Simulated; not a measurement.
An input meant for Cs₃F₃²⁺ (charge 2, singlet).

```yaml
crystal:
  periodic: [false, false, false]
  atoms:
    - {symbol: Cs, position_ang: [-1.664994, 0.043120, 0.134649]}
    - {symbol: Cs, position_ang: [1.453046, 1.768094, 0.006535]}
    - {symbol: Cs, position_ang: [0.704234, -1.551251, -0.143392]}
    - {symbol: F, position_ang: [0.963246, 0.177267, -0.099100]}
    - {symbol: F, position_ang: [-0.896288, -1.274756, -0.002963]}
    - {symbol: F, position_ang: [-0.113455, 0.837524, 0.103029]}
basis:
  gaussian: {orbitals: def2-SVP, final_grid: {core_spheres: 5, valence_spheres: 4, degree: 11}}
total_charge: 2
hamiltonian: {xc: {name: PBE0-DH}}
scf: {omitted_lower_state_checks: [starts]}
```

```sh
$ dft run in.yaml --threads 4 --pin off --events-out ev --progress --plain --max-ram 4787MiB
```

It prints (some lines left out):

```
Functional definition: PBE0-DH
1080 factors; integrals over basis functions are off by at most 5.7e-4 eV
mean field evaluation 1: about -9649.7258 eV, gradient 1.7e2 eV
mean field evaluation 2: about -9652.5276 eV, gradient 1.7e2 eV
mean field evaluation 4: about -9694.5650 eV, gradient 5.2e1 eV
mean field evaluation 8: about -9700.0996 eV, gradient 1.9e0 eV
mean field evaluation 16: about -9700.3369 eV, gradient 1.2e-1 eV
mean field evaluation 32: about -9700.3385 eV, gradient 2.4e-5 eV
mean field -9700.33852619 eV, -356.4808657119 hartree, gradient 4.5e-6 eV, S^2 0.000000; 0 other end points of the search recorded, 0 dependent functions left out; unrestricted orbitals would lower it
3 core orbitals not correlated: weight in the atoms' cores, before any rotation towards them, 1.000 or more for the frozen orbitals, at most 0.000 for the correlated occupied ones
reference -9700.33862635 eV, -356.4808693928 hartree; 23, 23 occupied and 88, 88 virtual orbitals, 1080 factors
second order -27.59961337 eV of doubles, -0.00000000 eV of singles
Total energy: -9703.78857802 eV, -356.6076527783 hartree
Checks for a lower state left out: starts
```

**Question.** Something in this input is off. What?

**Answer.** The geometry is squeezed to about two thirds of its size. The run converged. The result belongs to that input, not to the species as meant. The restricted singlet is unstable: a solution with broken spin symmetry lies lower.

Run time: the run behind this (6 atoms in its input) took 2.4 s on 4 threads of Arm Neoverse V1. The host was shared with other jobs. The program was a development build.
